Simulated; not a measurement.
Results of a calculation; reference values are marked as such.
Q: Level of theory: Dirac Kohn-Sham, PBE, spin-unpolarised, spherical densities, finite nucleus; open shells fill j = l - 1/2 first; Fermi nuclear charge, rms radius of each element as measured or else 0.836 A^(1/3) + 0.57 fm (a radial shooting solver on a logarithmic mesh with Libxc functionals). Each species is in its NIST ground configuration. Rank U2+, Th2+, Es2+, Cf2+, No2+, Lr2+, Np2+, Pa2+, Pu2+, Am2+, Bk2+, Md2+, Ac2+, Cm2+, Fm2+ by radius at which the density is 0.001 e/bohr^3 (bohr), largest first.

A: Ac2+ 4.54, Th2+ 4.13, Pa2+ 4.09, Lr2+ 4.03, U2+ 3.85, Np2+ 3.81, Pu2+ 3.76, Am2+ 3.72, Cm2+ 3.68, Bk2+ 3.64, Cf2+ 3.60, Es2+ 3.56, Fm2+ 3.53, Md2+ 3.49, No2+ 3.46.

Run times: 30 timed runs behind this needed 0.17 to 0.2 s of wall time each (median 0.19 s), on one thread (processor not recorded).
